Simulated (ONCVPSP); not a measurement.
**What one change does to a pseudopotential (Cf, ONCV)**

* Element: californium
* Generator: ONCVPSP 4.0.1
* Type: optimised norm-conserving Vanderbilt (ONCV)
* Functional: PW91
* Relativity: scalar-relativistic
* Frozen core: [Xe] 4f14 5d10
* Valence charge: 20
* Reference configuration: 5f9 6s2 6p6 6d1 7s2
* Partial waves: 6s+7s: rc 2.05 bohr, ncon 4, nbas 7, qcut 4.9 1/bohr, 2 projectors; 6p: rc 2.05 bohr, ncon 4, nbas 8, qcut 7.2 1/bohr, 2 projectors, debl 2.8 Ha; 6d: rc 2.35 bohr, ncon 4, nbas 7, qcut 4.1 1/bohr, 2 projectors, debl 2.5 Ha; 5f: rc 1.50 bohr, ncon 3, nbas 8, qcut 12.9 1/bohr, 1 projector
* Local potential: polynomial inside 1.15 bohr (lpopt 5, dvloc0 0 Ha)
* Core correction: Teter function, fcfact 4.75, rcfact 1.75

Change: all radii but the core radius scaled by about 0.85 (s 1.74, p 1.74, d 2.00, f 1.28 bohr); local potential polynomial inside 0.98 bohr (lpopt 5, dvloc0 0 Ha).

Cutoffs: the cutoffs (Ha) at which the residual kinetic energy of the hardest occupied pseudo-wave falls to 1 and 0.1 mHa per electron; they do not see the model core or the augmentation charge, which bear on the density cutoff. Errors are all-electron minus pseudo energies relative to the spin-unpolarised reference configuration.

Question: Predict the effect on cutoff, ghosts and configuration errors.

Answer: The potential gets harder (58 Ha and 66 Ha → 64 Ha and 72 Ha); the bound ghosts move from s to p, s; the lowest positive-energy flag moves from p at 25.2 eV to d at 49.6 eV; of the 4 tests that both files solve, the error grows in 4 and shrinks in 0 by more than 15 % and 0.3 meV (median size 86.9 → 104.8 meV). A smaller radius makes the pseudo-wave follow the all-electron one further in, where it bends more sharply, so more plane waves are needed. That the errors move this way runs against the usual rule that smaller radii transfer better.

```csv
quantity,base,changed
"cutoff, loose",58 Ha,64 Ha
"cutoff, tight",66 Ha,72 Ha
loose cutoff by channel,"s 11 Ha, p 16 Ha, d 6.0 Ha, f 58 Ha","s 31 Ha, p 19 Ha, d 5.9 Ha, f 64 Ha"
bound ghosts,s,"s, p"
GHOST(+) flags under 300 eV,"p at 25.2 eV, d at 122.1 eV",d at 49.6 eV
"error for 5f10 6s2 6p6 6d0 7s2, meV [ΔE -4.95 eV]",-86,-100
"error for 5f10 6s2 6p6 6d0 7s1, meV [ΔE 1.69 eV]",-88,-107
"error for 5f10 6s2 6p6 6d0 7s0, meV [ΔE 14.06 eV]",-97,-125
"error for 5f10 6s2 6p6 6d0 7s1.5, meV [ΔE -2.30 eV]",-86,-103
"rms error of d²Exc/dni dnj with the model core, mHa",2.90,2.69
```

 A true bound ghost makes a file unfit for plane-wave use even where its test errors are small: the radial tests pick states by their node count and pass the ghost by.

Run times: of two timed runs behind this, the shorter needed 7.8 s of wall time and the longer 8.2 s, on one thread (processor not recorded).
